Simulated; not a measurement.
Gas-phase electronic energies from the program, PBE0-D4/def2-TZVP geometries. CCSD(T)/CBS adds triple-zeta CCSD(T) − MP2 to the extrapolated MP2 energy (def2 sets, frozen cores). This one scheme is used for every species. Functionals use def2-TZVPP. B3LYP here is the variant with VWN-RPA as its local correlation; programs differ in this. One conformer a species, not always the lowest.

`C#C[SiH2]N` → `C#CN` + `[SiH2]`  (silylene formation by 1,1-elimination)

```tsv
level	ΔE (kJ/mol)	difference from CCSD(T)/CBS
r2SCAN-D4	391.2	6.0
B3LYP-D4	365.8	-19.4
BHLYP-D4	381.0	-4.2
revPBE	341.0	-44.2
PBE0	366.9	-18.3
B3LYP	354.6	-30.6
r2SCANh	389.8	4.6
RPA@PBE/def2-TZVPP	356.4	-28.8
MP2/def2-TZVPP	401.4	16.2
MP2/def2-QZVPP	407.1	21.9
CCSD(T)/CBS	385.2	0
```

Largest T1 diagnostic among the species: 0.014.

Leaving LDA and LC-ωPBE aside and taking each functional with its dispersion term where it has one, the values, not all of them listed here, spread over 39.1 kJ/mol, from BLYP-D4 to r2SCAN0-D4. LDA lies +22.3 kJ/mol from PBE without D4. From PBE to PBE0 (25 % exact exchange), in def2-TZVPP and without D4, ΔE moves by +13.3 kJ/mol.

CCSD(T)/CBS has its own doubt, a few kJ/mol and more with outer-core shells, so smaller differences from it don't rank the levels.

Wall-clock times of runs on species here (3 to 9 atoms): BLYP-D4/def2-TZVPP single point (3 runs), 0.25 to 2.9 s each; CCSD(T)/def2-QZVPP single point (2 runs), 2.1 s to 2.9 min each. They ran on 2 threads of Intel Xeon Platinum 8259CL (where recorded). Some hosts were shared with other jobs. The program was a development build.
